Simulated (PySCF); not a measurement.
Two-component Hartree-Fock for Pa⁷⁸⁺ (protactinium, charge +78)

Start: [Ne] 3s2 3p1; 3p3/2 filled at m_j = +3/2. Calculated with PySCF 2.14 in an even-tempered Gaussian basis (17 s from 31 bohr⁻², ratio 2.4; 15 p from 41 bohr⁻², ratio 2.4; 4 d from 130 bohr⁻², ratio 2.6; 4 f from 200 bohr⁻², ratio 2.6): generalised Hartree-Fock with the X2C-1e Hamiltonian and a Gaussian nucleus; one run each with spin-orbit coupling (SO) screened by Boettger's factors, then bare. This is a chosen level, not necessarily the ground level.

```tsv
spinor shell	electrons	ε, screened SO (eV)	ε, bare SO (eV)	weight of nominal j (bare SO)	rms radius, bare SO (bohr)
1s1/2	2	-120841.7	-120839.0	1.000	0.0155
2s1/2	2	-28453.4	-28452.8	1.000	0.0620
2p1/2	2	-27743.4	-27825.2	1.000	0.0518
2p3/2	4	-24029.2	-24009.2	1.000	0.0610
3s1/2	2	-11520.8	-11520.7	1.000	0.150
3p3/2	1	-10291.4	-10285.8	1.000	0.155
```

```
   quantity   screened SO       bare SO
E (hartree)  -18939.33628  -18942.27798
        M_J           3/2           3/2
       ⟨J²⟩         3.750         3.750
       ⟨L²⟩         2.083         2.088
       ⟨S²⟩         0.833         0.838
```

Each row is a mean over spinors that exchange with the open shell spreads, by up to 36.975 eV (3s1/2).

Breit and QED terms are absent; they matter most for the inner s and p1/2 levels.

Densities and radii are taken from the X2C orbitals without a picture-change correction, which distorts them close to the nucleus.
